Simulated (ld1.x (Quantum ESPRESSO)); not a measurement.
**Scattering properties, TM potential for polonium**

Po (Z = 84), norm-conserving Troullier–Martins (Kleinman–Bylander form), made with ld1.x (Quantum ESPRESSO) 7.5 (LDA (PZ), scalar-relativistic). Core [Xe] 4f14 5d10, reference 6s1 6p5. Waves: 6p (bound): rc 2.05 bohr; 6s (bound): rc 1.50 bohr. Local part: the s channel. Core correction: a·sin(br)/r model core inside 0.82 bohr.

The phase is arctan(r·u′/u) with u = r·R(r), unwrapped; energies in Ry, scanned from -3 to 5 Ry. A pole is an energy at which the radial function vanishes at the test radius. The pseudo phase is shifted by a multiple of π to meet the all-electron one at the reference energy, and phase errors are pseudo minus all-electron; the curves can meet again beyond the range given. Levels narrower than the energy grid can be missing from the lists of poles.

| channel | radius (bohr) | reference energy (Ry) | poles, all-electron | poles, pseudo | unbroken range about the reference energy with phases within 0.05 rad | phase error 1 Ry above the reference energy (rad) |
| --- | --- | --- | --- | --- | --- | --- |
| s | 2.25 | -1.34 | 0.76 | 0.53, 3.85 | below 1.2 | -0.008 |
| p | 2.25 | -0.47 | 3.11 | 2.84 | below 4.9 | -0.008 |

Phases in the p channel:

| E (Ry) | all-electron | pseudo |
| --- | --- | --- |
| -3.00 | 1.238 | 1.232 |
| -2.76 | 1.215 | 1.210 |
| -2.52 | 1.187 | 1.182 |
| -2.28 | 1.154 | 1.149 |
| -2.04 | 1.112 | 1.107 |
| -1.80 | 1.058 | 1.053 |
| -1.56 | 0.987 | 0.982 |
| -1.32 | 0.888 | 0.884 |
| -1.08 | 0.748 | 0.744 |
| -0.84 | 0.539 | 0.537 |
| -0.60 | 0.234 | 0.234 |
| -0.36 | -0.155 | -0.155 |
| -0.12 | -0.537 | -0.539 |
| 0.12 | -0.828 | -0.833 |
| 0.36 | -1.026 | -1.033 |
| 0.60 | -1.160 | -1.169 |
| 0.84 | -1.255 | -1.264 |
| 1.08 | -1.324 | -1.335 |
| 1.32 | -1.377 | -1.389 |
| 1.56 | -1.419 | -1.432 |
| 1.80 | -1.454 | -1.467 |
| 2.04 | -1.482 | -1.496 |
| 2.28 | -1.506 | -1.522 |
| 2.52 | -1.528 | -1.544 |
| 2.76 | -1.546 | -1.565 |
| 3.00 | -1.563 | -1.583 |
| 3.24 | -1.579 | -1.601 |
| 3.48 | -1.594 | -1.618 |
| 3.72 | -1.607 | -1.634 |
| 3.96 | -1.621 | -1.651 |
| 4.20 | -1.634 | -1.668 |
| 4.44 | -1.647 | -1.685 |
| 4.68 | -1.660 | -1.704 |
| 4.92 | -1.673 | -1.724 |

The run behind this needed 1.6 s on one thread (processor not recorded).
